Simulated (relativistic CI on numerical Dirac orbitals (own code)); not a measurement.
## What each ingredient does to the levels of No XCVI

Base calculation: Dirac-Coulomb-Breit CI, separate exchange-only KLI orbitals for each configuration, a model potential for QED, unscaled Slater integrals.

Configurations in the expansion (outside the closed core 1s2): 2s2.2p3, 2s.2p4, 2p5, 2s2.2p2.3s, 2s2.2p2.3p, 2s2.2p2.3d, 2p4.3s, 2p4.3p, 2p4.3d, 2s.2p3.3s, 2s.2p3.3p, 2s.2p3.3d, 2s2.2p2.4s, 2s2.2p2.4p, 2s2.2p2.4d, 2s2.2p2.4f. Levels of other configurations are missing.

The lowest level and the first level of each name with at least 55 % of one term (blank where a level has no safe partner in the second run):

```csv
Level,Base (eV),Shift (eV)
2s2.2p3 2P°_3/2,0.0,0.0
2s2.2p3 4S°_3/2,6680.5,+0.2
2s2.2p3 2D°_5/2,6697.8,+0.2
2s2.2p3 2P°_1/2,6793.4,+0.2
2s.2p4 4P_5/2,7276.3,+0.6
2s.2p4 2S_1/2,7450.3,+0.5
2s.2p4 4P_3/2,14016.7,+0.5
2s.2p4 2D_5/2,14058.0,+0.6
2s.2p4 2P_1/2,14184.0,+0.5
2s.2p4 2D_3/2,14184.2,+0.5
2p5 2P°_3/2,14842.8,+1.2
2p5 2P°_1/2,21588.1,+1.0
2s2.2p2.3s 4P_3/2,22991.5,-2.9
2s2.2p2.3s 2D_5/2,23006.1,-2.8
2s2.2p2.3s 2P_1/2,23007.2,-2.8
2s2.2p2.3s 2D_3/2,23019.2,-2.8
2s2.2p2.3p 2F°_7/2,25152.4,-2.2
2s2.2p2.3d 2G_7/2,25306.5,-3.0
2s2.2p2.3d 4D_1/2,25307.8,-3.2
```

At this charge energies of transitions that change n are usually good to better than 1 %, and those within a shell (Δn = 0) to a few per cent.

(1) One thing was changed in a second run, which moved the levels as shown. Which?
A. QED terms removed
B. configuration mixing switched off
C. Breit term removed
D. one mean potential for all configurations

Results:

(1) D. One mean potential for all configurations. One potential for all configurations removes the relaxation of the orbitals, which moves whole configurations and changes the integrals a little.

LS names give the leading component of a level, which can be under half, so a name can repeat, a term be missing and a line seem to break the LS rules.

Run times: of two timed runs behind this, the shorter took 0.95 s of wall time and the longer 1.2 s, on one thread (processor not recorded).
